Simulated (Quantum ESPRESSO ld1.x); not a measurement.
N+, 6 electrons, occupied as [He] 2s2 2p2. Calculated with ld1.x of Quantum ESPRESSO 7.5: scalar-relativistic Kohn-Sham, PW91, spin-unpolarised, spherical densities, point nucleus.

Unscreened Slater integrals over Kohn-Sham orbitals (eV).

\begin{tabular}{lr}
integral & value \\ \hline
F0(2p,2p) & 19.678 \\
F2(2p,2p) & 8.9555 \\
F0(2p,2s) & 19.702 \\
G1(2p,2s) & 12.061 \\
F0(2p,1s) & 28.078 \\
G1(2p,1s) & 3.0215 \\
F0(2s,2s) & 19.862 \\
F0(2s,1s) & 28.097 \\
G0(2s,1s) & 2.0941 \\
F0(1s,1s) & 111.77 \\
\end{tabular}

Derived for the open shells (J is the average intra-shell exchange parameter used in DFT+U). 2p: J = F2/5 = 1.791 eV; in LS coupling 1D lies 6 F2/25 = 2.149 eV above 3P.

Timing: the calculation behind this took 0.6 s on one thread (processor not recorded).
